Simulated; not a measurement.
**Molecular dynamics of AlBCl2H3N**

The input (input.yaml):

```yaml
crystal:
  periodic: [false, false, false]
  atoms:
    - { symbol: "N", position_ang: [0.851496, -0.254277, 1.199933] }
    - { symbol: B, position_ang: [-0.491286, -0.637037, 0.406212] }
    - { symbol: Al, position_ang: [-0.937146, 0.221233, -1.295595] }
    - { symbol: Cl, position_ang: [-0.632898, -0.693278, -3.174846] }
    - { symbol: Cl, position_ang: [-2.344385, 1.785575, -1.477115] }
    - { symbol: H, position_ang: [0.959341, -0.79899, 2.103567] }
    - { symbol: H, position_ang: [0.927097, 0.763443, 1.504511] }
    - { symbol: H, position_ang: [1.759883, -0.443869, 0.677332] }
magnetization:
  spin_polarized: true
basis:
  gaussian: { orbitals: STO-3G }
hamiltonian:
  xc: r2scan
  dispersion: d4
md:
  timestep: 0.5
  n_steps: 106
  ensemble: nve
  temperature: 100.0
  initial_velocities: maxwell_boltzmann
  seed: 5896
```

Run as:

```bash
$ dft run input.yaml --threads 1 --pin off --max-ram 2048MiB --backend cpu --events-out ev --progress --plain --runs-dir out
```

It starts at the highest image of a converged band. Of that band: The profile has 3 maxima (images 1, 4, 6) with wells between them (images 2, 5): this band takes more than one step, which may be the mechanism or a detour left from its start path. Neighbouring images differ by up to 5.7 eV, so the band resolves the path poorly. A vibrational analysis at the climbing image gives one clearly imaginary mode, 62i cm⁻¹: a first-order saddle point.

Output, in part (one step line in 2, the closing report, with atoms numbered from 0):

```
md step     0: t =     0.00 fs  T =   100.0 K  F+E_penalty+E_count = -33474.86987921 eV  E_kin = 0.077556 eV  conserved = -33474.79232321 eV  (80 SCF iters)
md step     2: t =     1.00 fs  T =    86.3 K  F+E_penalty+E_count = -33474.85895703 eV  E_kin = 0.066897 eV  conserved = -33474.79206046 eV  (30 SCF iters)
md step     4: t =     2.00 fs  T =    63.0 K  F+E_penalty+E_count = -33474.84050454 eV  E_kin = 0.048826 eV  conserved = -33474.79167862 eV  (31 SCF iters)
md step     6: t =     3.00 fs  T =    57.3 K  F+E_penalty+E_count = -33474.83613898 eV  E_kin = 0.044443 eV  conserved = -33474.79169557 eV  (29 SCF iters)
md step     8: t =     4.00 fs  T =    68.6 K  F+E_penalty+E_count = -33474.84522496 eV  E_kin = 0.053191 eV  conserved = -33474.79203430 eV  (30 SCF iters)
md step    10: t =     5.00 fs  T =    72.9 K  F+E_penalty+E_count = -33474.84876545 eV  E_kin = 0.056570 eV  conserved = -33474.79219513 eV  (30 SCF iters)
md step    12: t =     6.00 fs  T =    59.3 K  F+E_penalty+E_count = -33474.83794505 eV  E_kin = 0.046014 eV  conserved = -33474.79193109 eV  (30 SCF iters)
md step    14: t =     7.00 fs  T =    46.8 K  F+E_penalty+E_count = -33474.82790771 eV  E_kin = 0.036290 eV  conserved = -33474.79161812 eV  (30 SCF iters)
md step    16: t =     8.00 fs  T =    56.7 K  F+E_penalty+E_count = -33474.83578051 eV  E_kin = 0.043992 eV  conserved = -33474.79178814 eV  (30 SCF iters)
md step    18: t =     9.00 fs  T =    77.1 K  F+E_penalty+E_count = -33474.85197549 eV  E_kin = 0.059768 eV  conserved = -33474.79220700 eV  (30 SCF iters)
md step    20: t =    10.00 fs  T =    78.5 K  F+E_penalty+E_count = -33474.85310093 eV  E_kin = 0.060867 eV  conserved = -33474.79223379 eV  (30 SCF iters)
md step    22: t =    11.00 fs  T =    58.4 K  F+E_penalty+E_count = -33474.83715424 eV  E_kin = 0.045298 eV  conserved = -33474.79185625 eV  (29 SCF iters)
md step    24: t =    12.00 fs  T =    43.1 K  F+E_penalty+E_count = -33474.82505410 eV  E_kin = 0.033430 eV  conserved = -33474.79162452 eV  (27 SCF iters)
md step    26: t =    13.00 fs  T =    49.3 K  F+E_penalty+E_count = -33474.83003999 eV  E_kin = 0.038215 eV  conserved = -33474.79182506 eV  (30 SCF iters)
md step    28: t =    14.00 fs  T =    63.1 K  F+E_penalty+E_count = -33474.84108616 eV  E_kin = 0.048953 eV  conserved = -33474.79213338 eV  (29 SCF iters)
md step    30: t =    15.00 fs  T =    63.0 K  F+E_penalty+E_count = -33474.84097210 eV  E_kin = 0.048868 eV  conserved = -33474.79210433 eV  (29 SCF iters)
md step    32: t =    16.00 fs  T =    51.6 K  F+E_penalty+E_count = -33474.83175075 eV  E_kin = 0.039989 eV  conserved = -33474.79176186 eV  (29 SCF iters)
md step    34: t =    17.00 fs  T =    52.6 K  F+E_penalty+E_count = -33474.83246491 eV  E_kin = 0.040802 eV  conserved = -33474.79166273 eV  (29 SCF iters)
md step    36: t =    18.00 fs  T =    72.2 K  F+E_penalty+E_count = -33474.84801384 eV  E_kin = 0.055961 eV  conserved = -33474.79205267 eV  (28 SCF iters)
md step    38: t =    19.00 fs  T =    83.4 K  F+E_penalty+E_count = -33474.85698179 eV  E_kin = 0.064659 eV  conserved = -33474.79232308 eV  (29 SCF iters)
md step    40: t =    20.00 fs  T =    67.7 K  F+E_penalty+E_count = -33474.84454555 eV  E_kin = 0.052503 eV  conserved = -33474.79204258 eV  (29 SCF iters)
md step    42: t =    21.00 fs  T =    44.5 K  F+E_penalty+E_count = -33474.82613135 eV  E_kin = 0.034475 eV  conserved = -33474.79165624 eV  (27 SCF iters)
md step    44: t =    22.00 fs  T =    40.9 K  F+E_penalty+E_count = -33474.82342065 eV  E_kin = 0.031705 eV  conserved = -33474.79171578 eV  (29 SCF iters)
md step    46: t =    23.00 fs  T =    53.4 K  F+E_penalty+E_count = -33474.83346787 eV  E_kin = 0.041398 eV  conserved = -33474.79206964 eV  (31 SCF iters)
md step    48: t =    24.00 fs  T =    57.1 K  F+E_penalty+E_count = -33474.83647366 eV  E_kin = 0.044289 eV  conserved = -33474.79218501 eV  (30 SCF iters)
md step    50: t =    25.00 fs  T =    44.1 K  F+E_penalty+E_count = -33474.82612661 eV  E_kin = 0.034239 eV  conserved = -33474.79188733 eV  (29 SCF iters)
md step    52: t =    26.00 fs  T =    35.7 K  F+E_penalty+E_count = -33474.81931955 eV  E_kin = 0.027695 eV  conserved = -33474.79162435 eV  (68 SCF iters)
md step    54: t =    27.00 fs  T =    49.5 K  F+E_penalty+E_count = -33474.83024625 eV  E_kin = 0.038373 eV  conserved = -33474.79187338 eV  (28 SCF iters)
md step    56: t =    28.00 fs  T =    68.0 K  F+E_penalty+E_count = -33474.84500854 eV  E_kin = 0.052741 eV  conserved = -33474.79226766 eV  (30 SCF iters)
md step    58: t =    29.00 fs  T =    63.9 K  F+E_penalty+E_count = -33474.84176418 eV  E_kin = 0.049586 eV  conserved = -33474.79217837 eV  (30 SCF iters)
md step    60: t =    30.00 fs  T =    42.9 K  F+E_penalty+E_count = -33474.82505243 eV  E_kin = 0.033290 eV  conserved = -33474.79176289 eV  (30 SCF iters)
md step    62: t =    31.00 fs  T =    33.8 K  F+E_penalty+E_count = -33474.81787135 eV  E_kin = 0.026232 eV  conserved = -33474.79163933 eV  (27 SCF iters)
md step    64: t =    32.00 fs  T =    45.7 K  F+E_penalty+E_count = -33474.82740472 eV  E_kin = 0.035471 eV  conserved = -33474.79193405 eV  (30 SCF iters)
md step    66: t =    33.00 fs  T =    58.2 K  F+E_penalty+E_count = -33474.83734364 eV  E_kin = 0.045166 eV  conserved = -33474.79217759 eV  (30 SCF iters)
md step    68: t =    34.00 fs  T =    54.1 K  F+E_penalty+E_count = -33474.83395171 eV  E_kin = 0.041930 eV  conserved = -33474.79202144 eV  (30 SCF iters)
md step    70: t =    35.00 fs  T =    44.3 K  F+E_penalty+E_count = -33474.82607329 eV  E_kin = 0.034374 eV  conserved = -33474.79169919 eV  (30 SCF iters)
md step    72: t =    36.00 fs  T =    51.0 K  F+E_penalty+E_count = -33474.83133678 eV  E_kin = 0.039583 eV  conserved = -33474.79175374 eV  (30 SCF iters)
md step    74: t =    37.00 fs  T =    69.9 K  F+E_penalty+E_count = -33474.84637435 eV  E_kin = 0.054218 eV  conserved = -33474.79215650 eV  (31 SCF iters)
md step    76: t =    38.00 fs  T =    73.2 K  F+E_penalty+E_count = -33474.84907771 eV  E_kin = 0.056808 eV  conserved = -33474.79226997 eV  (30 SCF iters)
md step    78: t =    39.00 fs  T =    53.1 K  F+E_penalty+E_count = -33474.83311293 eV  E_kin = 0.041192 eV  conserved = -33474.79192045 eV  (31 SCF iters)
md step    80: t =    40.00 fs  T =    33.8 K  F+E_penalty+E_count = -33474.81782744 eV  E_kin = 0.026190 eV  conserved = -33474.79163744 eV  (31 SCF iters)
md step    82: t =    41.00 fs  T =    35.5 K  F+E_penalty+E_count = -33474.81930524 eV  E_kin = 0.027516 eV  conserved = -33474.79178931 eV  (31 SCF iters)
md step    84: t =    42.00 fs  T =    48.1 K  F+E_penalty+E_count = -33474.82937256 eV  E_kin = 0.037280 eV  conserved = -33474.79209274 eV  (31 SCF iters)
md step    86: t =    43.00 fs  T =    49.9 K  F+E_penalty+E_count = -33474.83079766 eV  E_kin = 0.038681 eV  conserved = -33474.79211646 eV  (31 SCF iters)
md step    88: t =    44.00 fs  T =    39.0 K  F+E_penalty+E_count = -33474.82210939 eV  E_kin = 0.030266 eV  conserved = -33474.79184367 eV  (31 SCF iters)
md step    90: t =    45.00 fs  T =    34.8 K  F+E_penalty+E_count = -33474.81867618 eV  E_kin = 0.026997 eV  conserved = -33474.79167890 eV  (27 SCF iters)
md step    92: t =    46.00 fs  T =    48.4 K  F+E_penalty+E_count = -33474.82945121 eV  E_kin = 0.037540 eV  conserved = -33474.79191073 eV  (31 SCF iters)
md step    94: t =    47.00 fs  T =    63.5 K  F+E_penalty+E_count = -33474.84143845 eV  E_kin = 0.049228 eV  conserved = -33474.79221031 eV  (31 SCF iters)
md step    96: t =    48.00 fs  T =    59.0 K  F+E_penalty+E_count = -33474.83790809 eV  E_kin = 0.045776 eV  conserved = -33474.79213165 eV  (31 SCF iters)
md step    98: t =    49.00 fs  T =    40.4 K  F+E_penalty+E_count = -33474.82315196 eV  E_kin = 0.031357 eV  conserved = -33474.79179493 eV  (65 SCF iters)
md step   100: t =    50.00 fs  T =    31.5 K  F+E_penalty+E_count = -33474.81613389 eV  E_kin = 0.024464 eV  conserved = -33474.79167001 eV  (29 SCF iters)
md step   102: t =    51.00 fs  T =    41.4 K  F+E_penalty+E_count = -33474.82403033 eV  E_kin = 0.032128 eV  conserved = -33474.79190277 eV  (30 SCF iters)
md step   104: t =    52.00 fs  T =    53.8 K  F+E_penalty+E_count = -33474.83386847 eV  E_kin = 0.041735 eV  conserved = -33474.79213387 eV  (31 SCF iters)
md step   106: t =    53.00 fs  T =    52.2 K  F+E_penalty+E_count = -33474.83250673 eV  E_kin = 0.040461 eV  conserved = -33474.79204618 eV  (65 SCF iters)
Total energy: -33474.83251319 eV, -1230.1774048031 hartree
Atom 0 at     0.889144    -0.309032     1.198290 Å, force     0.266161    -0.695098     0.564939 eV/Å
Atom 1 at    -0.515554    -0.535346     0.477142 Å, force    -0.064672    -0.039223     0.079598 eV/Å
Atom 2 at    -0.933105     0.213891    -1.271169 Å, force     0.020479     0.060519    -0.014652 eV/Å
Atom 3 at    -0.646712    -0.648077    -3.171461 Å, force     0.145452    -0.207860    -0.052663 eV/Å
Atom 4 at    -2.346730     1.746288    -1.519047 Å, force    -0.179466     0.223384     0.083698 eV/Å
Atom 5 at     0.930137    -0.676245     2.210823 Å, force    -0.170246     0.036587    -0.632689 eV/Å
Atom 6 at     1.221744     0.692417     1.322748 Å, force     0.175548     0.200375    -0.243656 eV/Å
Atom 7 at     1.691666    -0.836752     0.715832 Å, force    -0.193256     0.421316     0.215425 eV/Å
Dipole moment:     1.609907    -0.236179     1.700078 e Å
```

The run went to its last step. The conserved energy stayed within 0.088 meV per atom of its start (net change 0.035 meV per atom), so the integration is sound. The temperature averaged 0.49 of the 100 K drawn at the start: a run that starts near a minimum puts about half its kinetic energy into the potential. A run of 0.053 ps of so small a system gives no equilibrium averages. Limits of this set-up: minimal basis.

The step under study would form N1–H8 and break B2–H8. These pairs go: N1–H8 1.07 → 1.07 Å, B2–H8 2.28 → 2.24 Å. In the last frame they stand as after the step (other bonds may differ from the relaxed reactants and products). It ends as one piece, AlBCl2H3N. Pairs count as bonded within 1.25 times the sum of covalent radii (0.12 Å more for H–H).

Last frame:

```xyz
8
Properties=species:S:1:pos:R:3
N 0.889 -0.309 1.198
B -0.516 -0.535 0.477
Al -0.933 0.214 -1.271
Cl -0.647 -0.648 -3.171
Cl -2.347 1.746 -1.519
H 0.930 -0.676 2.211
H 1.222 0.692 1.323
H 1.692 -0.837 0.716
```

Run time: 6.3 min on 1 thread of Intel(R) Xeon(R) Platinum 8375C CPU @ 2.90GHz (Ice Lake) (shared host), peak memory 0.19 GiB.
